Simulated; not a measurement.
Relaxation of C$_{3}$H$_{7}$B$_{2}$F (13 atoms, charge 0, multiplicity 1), to a largest force component of 0.015 eV/Å in at most 40 steps.

Computed with an electronic-structure code, RKS B3LYP/STO-3G.

```xyz
13
Properties=species:S:1:pos:R:3:forces:R:3
B -1.326 -0.411 -1.612 -0.29 1.02 -0.91
C -0.943 -0.604 -0.129 -2.22 -1.34 -1.41
C 0.138 -0.083 0.428 3.67 3.29 0.06
B 1.138 0.872 -0.391 -2.15 -1.33 -3.03
C 0.519 -0.294 1.895 0.20 -1.23 -0.29
F 0.961 -1.614 2.057 0.05 -1.32 0.26
H -0.717 0.316 -2.351 -0.44 -0.85 0.58
H -2.329 -0.848 -2.032 -0.02 -0.32 0.06
H -1.605 -1.208 0.501 -0.22 -0.25 0.23
H 2.106 1.316 0.000 1.00 0.54 0.92
H 0.870 1.034 -1.606 0.73 0.07 2.31
H -0.308 -0.080 2.553 -1.36 0.27 0.97
H 1.348 0.326 2.189 1.04 1.46 0.25
```

Problem. Where does it end, and by what steps?

Solution. It did not converge within its limit. Limits of this set-up: minimal basis. After 39 steps the energy has fallen by 0.647 eV; H10 moved furthest, 0.87 Å.

```json
{"step": "0", "energy less start (eV)": "0.0000", "largest force component (eV/Å)": "3.673", "accepted": "yes"}
{"step": "2", "energy less start (eV)": "-0.5653", "largest force component (eV/Å)": "0.532", "accepted": "yes"}
{"step": "4", "energy less start (eV)": "-0.5873", "largest force component (eV/Å)": "0.207", "accepted": "yes"}
{"step": "6", "energy less start (eV)": "-0.5898", "largest force component (eV/Å)": "0.053", "accepted": "yes"}
{"step": "8", "energy less start (eV)": "-0.5905", "largest force component (eV/Å)": "0.018", "accepted": "yes"}
{"step": "10", "energy less start (eV)": "-0.5909", "largest force component (eV/Å)": "0.243", "accepted": "no"}
{"step": "12", "energy less start (eV)": "-0.5966", "largest force component (eV/Å)": "0.090", "accepted": "yes"}
{"step": "14", "energy less start (eV)": "-0.6005", "largest force component (eV/Å)": "0.061", "accepted": "yes"}
{"step": "16", "energy less start (eV)": "-0.6057", "largest force component (eV/Å)": "0.314", "accepted": "yes"}
{"step": "18", "energy less start (eV)": "-0.5392", "largest force component (eV/Å)": "1.923", "accepted": "no"}
{"step": "20", "energy less start (eV)": "-0.5959", "largest force component (eV/Å)": "0.392", "accepted": "no"}
{"step": "22", "energy less start (eV)": "-0.6160", "largest force component (eV/Å)": "0.095", "accepted": "yes"}
{"step": "24", "energy less start (eV)": "-0.6173", "largest force component (eV/Å)": "0.023", "accepted": "yes"}
{"step": "26", "energy less start (eV)": "-0.6214", "largest force component (eV/Å)": "0.091", "accepted": "yes"}
{"step": "28", "energy less start (eV)": "-0.6101", "largest force component (eV/Å)": "0.719", "accepted": "no"}
{"step": "30", "energy less start (eV)": "-0.6316", "largest force component (eV/Å)": "0.179", "accepted": "yes"}
{"step": "32", "energy less start (eV)": "-0.6357", "largest force component (eV/Å)": "0.160", "accepted": "yes"}
{"step": "34", "energy less start (eV)": "-0.6406", "largest force component (eV/Å)": "0.236", "accepted": "yes"}
{"step": "36", "energy less start (eV)": "-0.6440", "largest force component (eV/Å)": "0.062", "accepted": "yes"}
{"step": "38", "energy less start (eV)": "-0.6462", "largest force component (eV/Å)": "0.124", "accepted": "yes"}
{"step": "39", "energy less start (eV)": "-0.6467", "largest force component (eV/Å)": "0.044", "accepted": "yes"}
```

```xyz
13
Properties=species:S:1:pos:R:3
B -1.445 -0.348 -1.615
C -1.030 -0.443 -0.131
C 0.158 0.020 0.390
B 1.275 0.669 -0.475
C 0.487 -0.265 1.899
F 1.622 -1.100 2.010
H -0.910 0.393 -2.348
H -2.313 -1.026 -2.020
H -1.693 -0.984 0.568
H 2.400 0.519 -0.172
H 1.019 1.320 -1.416
H -0.398 -0.742 2.390
H 0.680 0.709 2.422
```

Time of the run: 120 s on 1 thread of Arm Neoverse V1, on a shared host, peak memory 0.12 GiB.
